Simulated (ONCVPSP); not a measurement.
**Scattering properties, ONCV potential for thorium (Th)**

```
Element                 : thorium
Generator               : ONCVPSP 4.0.1
Type                    : optimised norm-conserving Vanderbilt (ONCV)
Functional              : revPBE
Relativity              : fully relativistic
Frozen core             : [Xe] 4f14 5d10
Valence charge          : 12
Reference configuration : 6s2 6p6 6d2 (charge +2)
Partial waves           : 6s: rc 1.75 bohr, ncon 3, nbas 6, qcut 3 1/bohr, 2 projectors, debl 2.2 Ha; 6p: rc 1.85 bohr, ncon 4, nbas 9, qcut 5.1 1/bohr, 2 projectors, debl 2.6 Ha; 6d: rc 3.15 bohr, ncon 5, nbas 10, qcut 5.9 1/bohr, 2 projectors, debl 1.9 Ha; f scattering state at 0.42 Ha: rc 3.10 bohr, ncon 4, nbas 7, qcut 3.3 1/bohr, 2 projectors, debl 1.3 Ha
Local potential         : polynomial inside 1.40 bohr (lpopt 5, dvloc0 0 Ha)
Core correction         : polynomial model core, fcfact 0.15
```

Open shells are filled in proportion to 2j + 1.

In the f channel the program set the typed energies aside and used -0.592, 0.708 Ha (j = l + 1/2; the other j can differ).

The phase is arctan(r·R′/R) of the radial function R(r), unwrapped; energies in Ha, scanned from -4 to 5 Ha. A pole is an energy at which the radial function vanishes at the test radius. The pseudo phase is shifted by a multiple of π to meet the all-electron one at the reference energy, and phase errors are pseudo minus all-electron; the curves can meet again beyond the range given. Levels narrower than the energy grid can be missing from the lists of poles. n/a: not evaluated, since a narrow level or a reset projector energy made the automatic matching unsafe.

For each channel, where are the poles, and over which energies does the pseudopotential scatter like the atom?

```json
{"channel": "s", "radius (bohr)": "1.78", "reference energy (Ha)": "-2.15", "poles, all-electron": "-0.40", "poles, pseudo": "-0.40", "unbroken range about the reference energy with phases within 0.05 rad": "the whole range", "phase error 1 Ha above the reference energy (rad)": "+0.000"}
{"channel": "p3/2", "radius (bohr)": "1.88", "reference energy (Ha)": "-1.25", "poles, all-electron": "1.15", "poles, pseudo": "1.14", "unbroken range about the reference energy with phases within 0.05 rad": "the whole range", "phase error 1 Ha above the reference energy (rad)": "-0.001"}
{"channel": "p1/2", "radius (bohr)": "1.88", "reference energy (Ha)": "-1.54", "poles, all-electron": "0.18", "poles, pseudo": "0.18, 3.13", "unbroken range about the reference energy with phases within 0.05 rad": "below 2.7", "phase error 1 Ha above the reference energy (rad)": "-0.000"}
{"channel": "d5/2", "radius (bohr)": "3.19", "reference energy (Ha)": "-0.53", "poles, all-electron": "-0.13, 2.58", "poles, pseudo": "-0.13, 2.51, 3.30", "unbroken range about the reference energy with phases within 0.05 rad": "below 2.9", "phase error 1 Ha above the reference energy (rad)": "-0.001"}
{"channel": "d3/2", "radius (bohr)": "3.19", "reference energy (Ha)": "-0.56", "poles, all-electron": "-0.20, 2.48", "poles, pseudo": "-0.20, 2.44, 3.55", "unbroken range about the reference energy with phases within 0.05 rad": "below 3.0", "phase error 1 Ha above the reference energy (rad)": "-0.002"}
{"channel": "f7/2", "radius (bohr)": "3.14", "reference energy (Ha)": "-0.59", "poles, all-electron": "-0.53, 1.35, 4.45", "poles, pseudo": "-0.54, 1.77", "unbroken range about the reference energy with phases within 0.05 rad": "-0.6 to -0.4", "phase error 1 Ha above the reference energy (rad)": "-0.080"}
{"channel": "f5/2", "radius (bohr)": "3.14", "reference energy (Ha)": "-0.59", "poles, all-electron": "-0.56, 1.32, 4.41", "poles, pseudo": "-0.56, 1.77", "unbroken range about the reference energy with phases within 0.05 rad": "n/a", "phase error 1 Ha above the reference energy (rad)": "n/a"}
```

Note: ghosts flagged at negative energy: s at -52.7 eV; GHOST(+) flagged for f7/2 at 21.6 eV, f5/2 at 23.1 eV, p3/2 at 34.7 eV, p1/2 at 84.5 eV, d5/2 at 85.9 eV and 1 more. A true bound ghost makes a file unfit for plane-wave use.

Phases in the s channel:

```
E (Ha)  all-electron  pseudo
 -3.98         0.933   0.929
 -3.74         0.799   0.795
 -3.50         0.594   0.588
 -3.26         0.275   0.269
 -3.02        -0.159  -0.164
 -2.78        -0.589  -0.591
 -2.54        -0.900  -0.901
 -2.30        -1.101  -1.101
 -2.06        -1.233  -1.233
 -1.82        -1.325  -1.324
 -1.58        -1.391  -1.391
 -1.34        -1.443  -1.442
 -1.10        -1.484  -1.484
 -0.86        -1.518  -1.518
 -0.62        -1.547  -1.547
 -0.38        -1.573  -1.573
 -0.14        -1.597  -1.597
  0.10        -1.619  -1.619
  0.34        -1.641  -1.641
  0.58        -1.662  -1.662
  0.82        -1.684  -1.684
  1.06        -1.707  -1.707
  1.30        -1.732  -1.731
  1.54        -1.759  -1.758
  1.78        -1.790  -1.789
  2.02        -1.827  -1.825
  2.26        -1.871  -1.869
  2.50        -1.928  -1.924
  2.74        -2.003  -1.997
  2.98        -2.108  -2.098
  3.22        -2.262  -2.245
  3.46        -2.500  -2.472
  3.70        -2.860  -2.817
  3.94        -3.309  -3.261
  4.18        -3.706  -3.670
  4.42        -3.978  -3.955
  4.66        -4.152  -4.138
  4.90        -4.268  -4.260
```

Cost: the ONCVPSP run behind this took 6.7 s of wall time on one thread (processor not recorded).
